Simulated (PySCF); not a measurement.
## Removing the step error of a finite difference

System: C$_{2}$H$_{10}$AlP (SMILES P.[CH3][AlH][CH3]), singlet, at a GFN2-xTB geometry (such geometries of metal compounds can be far from the true shape). Level: PBE/6-31G, polarisability (PySCF). Sums are taken with unrounded values, so a last digit can differ.

Second differences of the energy in a field along z gave a polarisability along z of 76.043 bohr³ at step 0.005 and 76.668 bohr³ at step 0.02 (atomic units).

Problem. Extrapolate to zero step.

Solution. The leading error of a symmetric difference goes as h², so A(h) = A0 + c h². Then c = (76.668 - (76.043))/(0.02² - 0.005²) = 1670 (atomic units) and A0 = 76.043 - c × 0.005² = 76.001 bohr³. The analytic value from the same program and level is 76.003 bohr³: the smaller step missed it by 0.040, the extrapolation by -0.001.
